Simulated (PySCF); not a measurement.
**Ionising BeAt**

PBE0; Be def2-SVPD, At def2-SVPD with ECP60; scalar-relativistic core potentials (PySCF 2.14). Neutral (UKS): doublet (σ ↑), Re = 2.301 Å, ωe = 552 cm⁻¹, De = 2.55 eV, HOMO -6.16 eV, LUMO -2.42 eV.

BeAt⁺ (UKS): singlet (closed shell), Re = 2.182 Å, ωe = 677 cm⁻¹. The energies at the minima are -277.18438 hartree for BeAt and -276.88114 for BeAt⁺.

Question: Work out the adiabatic ionisation energy, without and with harmonic zero-point energies (1 hartree = 27.2114 eV, 1 eV = 8065.5 cm⁻¹), and the change of the bond length.

Answer: At PBE0: 0.30324 hartree = 8.252 eV between the minima; the zero-point term (677.0 − 552.0)/2 cm⁻¹ = +0.008 eV makes it 8.259 eV. Re changes by -11.9 pm against the neutral. The electron leaves a σ orbital, and the shorter bond of the ion fits an antibonding orbital, or a change in how ionic the bond is.

BeAt⁻ (UKS): singlet (closed shell), Re = 2.671 Å, ωe = 263 cm⁻¹. The energies at the minima are -277.18438 hartree for BeAt and -277.23428 for BeAt⁻.

Question: Work out the adiabatic electron affinity, without and with harmonic zero-point energies (1 hartree = 27.2114 eV, 1 eV = 8065.5 cm⁻¹), and the change of the bond length.

Answer: At PBE0: 0.04990 hartree = 1.358 eV between the minima; the zero-point term (552.0 − 263.0)/2 cm⁻¹ = +0.018 eV makes it 1.376 eV. Re changes by +37.0 pm against the neutral. The electron enters a σ orbital, and the ion is left as a loose complex of an ion and an atom.

These are scalar-relativistic numbers at best; spin–orbit coupling would shift them, the dissociation energy most. States were picked by a PBE0 search and need not be the measured ground states.
